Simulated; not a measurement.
Input file for the program: U-CCSD(T)/cc-pVDZ on BFH4O (SMILES BF.O), a point of a bond scan (R = 1.936 Å).

Input:
```yaml
crystal:
  periodic: [false, false, false]
  atoms:
    - {symbol: B, position_ang: [-0.69712148, 0.24214872, 0.15347662]}
    - {symbol: H, position_ang: [-0.93346097, 0.39114783, 1.32104340]}
    - {symbol: H, position_ang: [-1.54976694, -0.17853158, -0.57952617]}
    - {symbol: F, position_ang: [0.15679436, 1.16836710, -0.40105240]}
    - {symbol: O, position_ang: [0.34632678, -1.19622151, 0.24625223]}
    - {symbol: H, position_ang: [1.90194414, -0.74636307, 1.30655079]}
    - {symbol: H, position_ang: [0.66293638, -1.39759941, -0.64584812]}
basis:
  gaussian:
    orbitals: cc-pVDZ
correlation: {method: ccsd_t, electrons: outside_noble_gas}
scf: {omitted_lower_state_checks: [cluster_reference]}
magnetization: {spin_polarized: true, initial_magnetization: 0}
```

The log:

```
WARN dft: RAYON_NUM_THREADS=1 ignored (pool sized by the plan → 1); use --threads N
Functional definition: HF
these checks for a lower state are left out or cut short: cluster_reference
integrals: 0.05 GiB planned
559 factors; integrals over basis functions are off by at most 1.2e-3 eV
mean field: 0.14 GiB planned
mean field evaluation 1: about -5469.6370 eV, gradient 2.6e1 eV
mean field evaluation 2: about -5469.7332 eV, gradient 2.6e1 eV
mean field evaluation 4: about -5473.4128 eV, gradient 3.1e0 eV
mean field evaluation 8: about -5473.5360 eV, gradient 6.3e-1 eV
mean field evaluation 16: about -5474.0210 eV, gradient 3.1e0 eV
mean field evaluation 32: about -5475.5184 eV, gradient 7.4e-1 eV
mean field -5475.52470860 eV, -201.2218215973 hartree, gradient 4.9e-6 eV, S^2 0.879142; 7 other end points of the search recorded, 0 dependent functions left out
3 core orbitals not correlated
reference -5475.52470860 eV, -201.2218215973 hartree; 10, 10 occupied and 49, 49 virtual orbitals, 559 factors
second order -12.06148335 eV of doubles, -0.00000000 eV of singles
coupled cluster: 0.23 GiB planned
cycle   1  -12.53114317 eV  change   -4.7e-1 eV  update   9.0e-2
cycle   2  -12.88636215 eV  change   -3.6e-1 eV  update   3.6e-2
cycle   3  -13.01462468 eV  change   -1.3e-1 eV  update   3.0e-2
cycle   4  -13.05726212 eV  change   -4.3e-2 eV  update   2.2e-2
cycle   5  -13.09506835 eV  change   -3.8e-2 eV  update   1.7e-2
cycle   6  -13.14274606 eV  change   -4.8e-2 eV  update   1.3e-2
cycle   7  -13.20585092 eV  change   -6.3e-2 eV  update   1.0e-2
cycle   8  -13.23025191 eV  change   -2.4e-2 eV  update   7.2e-3
cycle   9  -13.25593053 eV  change   -2.6e-2 eV  update   4.9e-3
cycle  10  -13.26072517 eV  change   -4.8e-3 eV  update   3.5e-3
cycle  11  -13.26552095 eV  change   -4.8e-3 eV  update   2.0e-3
cycle  12  -13.26870166 eV  change   -3.2e-3 eV  update   1.2e-3
cycle  13  -13.26860610 eV  change    9.6e-5 eV  update   6.5e-4
cycle  14  -13.26850257 eV  change    1.0e-4 eV  update   4.9e-4
cycle  15  -13.26870552 eV  change   -2.0e-4 eV  update   3.7e-4
cycle  16  -13.26845898 eV  change    2.5e-4 eV  update   2.4e-4
cycle  17  -13.26879557 eV  change   -3.4e-4 eV  update   1.3e-4
cycle  18  -13.26879895 eV  change   -3.4e-6 eV  update   8.0e-5
cycle  19  -13.26881332 eV  change   -1.4e-5 eV  update   4.0e-5
cycle  20  -13.26880167 eV  change    1.2e-5 eV  update   2.3e-5
cycle  21  -13.26877455 eV  change    2.7e-5 eV  update   1.5e-5
cycle  22  -13.26876185 eV  change    1.3e-5 eV  update   1.0e-5
cycle  23  -13.26874729 eV  change    1.5e-5 eV  update   7.6e-6
coupled cluster: 0.23 GiB planned
perturbative correction -0.36545724 eV, -0.0134303058 hartree
Total energy: -5489.15891313 eV, -201.7228693722 hartree
Checks for a lower state left out: cluster_reference
```

The calculation finished and met its thresholds. Its determinant has ⟨S²⟩ = 0.88, a mixture of spin states.

Cost: about 17 core-seconds (a rough figure).
